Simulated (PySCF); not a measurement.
Match the calculated data to a structure.

All candidates are C4H12BN.

- UV, first state: lowest singlet excitation: 7.36 eV (168 nm, f = 0.001) [TDDFT wB97X-D/def2-SVPD]
- Polarisability: 73.0 au [wB97X-D/def2-SVPD]
- Couplings: largest of the computed one-bond spin–spin couplings (means over like bonds): 13C–1H +131.4 (×6), 13C–1H +123.0 (×3), 13C–1H +121.7, 15N–1H -84.6 (×2), 13C–11B +58.3, 13C–11B +56.9, 13C–13C +32.7 (×2), 15N–11B -28.4 Hz [B3LYP/pcJ-1, spin–dipole term left out for some pairs]
- Valence photoelectron: vertical ionisation energy: 9.85 eV [ΔSCF wB97X-D/def2-SVPD]
- Rotational structure: rotational constants A, B, C: 4.167, 2.307, 2.211 GHz [PBE0-D3(BJ)/def2-SVP]
- UV, strongest line: among the 10 lowest singlet transitions: S4 at 8.53 eV (145 nm, f = 0.243) [TDDFT wB97X-D/def2-SVPD]

Gas-phase values; electronic properties from PySCF, density fitting. Levels stand in brackets. One conformer (not necessarily the lowest) at the PBE0-D3(BJ)/def2-SVP geometry, without solvent, vibrations or thermal averaging.

Question: Which candidate is it?
A. `[BH3-][NH2+]C1CCC1`
B. `C=C(C)[B@@H-](C)[NH3+]`
C. `CB(N)C(C)C`

Answer: C. It is `CB(N)C(C)C`. Numbering: `[CH3:1][B:2]([NH2:3])[CH:4]([CH3:5])[CH3:6]`. The couplings run between: +131.4 Hz, methyl carbon [C5] and its hydrogen (with 5 like pairs); +123.0 Hz, sp3 carbon bound to boron [C1] and its hydrogen (with 2 like pairs); +121.7 Hz, sp3 carbon bound to boron [C4] and its hydrogen; -84.6 Hz, boron-bound nitrogen [N3] and its hydrogen (with 1 like pair); +58.3 Hz, sp3 carbon bound to boron [C1] and three-coordinate boron [B2]; +56.9 Hz, sp3 carbon bound to boron [C4] and three-coordinate boron [B2]; +32.7 Hz, sp3 carbon bound to boron [C4] and methyl carbon [C5] (with 1 like pair); -28.4 Hz, boron-bound nitrogen [N3] and three-coordinate boron [B2]. The first electron is taken from the HOMO, whose largest Löwdin shares are 0.29 on an sp3 carbon bound to boron, 0.22 on the three-coordinate boron, 0.10 on an sp3 carbon bound to boron and 0.07 on a methyl carbon. By its constants the optimised geometry is an asymmetric top.

The others, at the same levels:
- `[BH3-][NH2+]C1CCC1` fails: its computed lowest singlet excitation is 7.20 eV (172 nm, f = 0.033) (against 7.36 eV), vertical ionisation energy is 10.15 eV (against 9.85 eV) and rotational constant A is 7.846 GHz (against 4.167 GHz).
- `C=C(C)[B@@H-](C)[NH3+]` fails: its computed lowest singlet excitation is 5.88 eV (211 nm, f = 0.017) (against 7.36 eV), vertical ionisation energy is 8.42 eV (against 9.85 eV) and strongest line among the 10 lowest singlet transitions is S2 at 6.79 eV (183 nm, f = 0.184) (against S4 at 8.53 eV).

Each candidate is one conformer, not necessarily the lowest. Dipoles, sizes and rotational constants follow the conformer. The torsions of the flexible species, by atom-mapped SMILES:
- `[CH3:1][B:2]([NH2:3])[CH:4]([CH3:5])[CH3:6]`: C1–B2–C4–C5 -63°, H–N3–B2–C1 180°, H–N3–B2–C1 0°
- `[BH3-:1][NH2+:2][CH:3]1[CH2:4][CH2:5][CH2:6]1`: B1–N2–C3–C4 -65°
- `[CH2:1]=[C:2]([CH3:3])[B@@H-:4]([CH3:5])[NH3+:6]`: C1–C2–B4–C5 -112°

Wall-clock times with 18 atoms in the input: B3LYP/pcJ-1 indirect spin-spin coupling, 53 s; PBE0-D3(BJ)/def2-SVP geometry optimisation (2 runs), 25 to 99 s each; TDDFT wB97X-D/def2-SVPD (3 runs), 90 s to 2.3 min each. They ran on one thread (processor not recorded). This isn't a like-for-like benchmark.
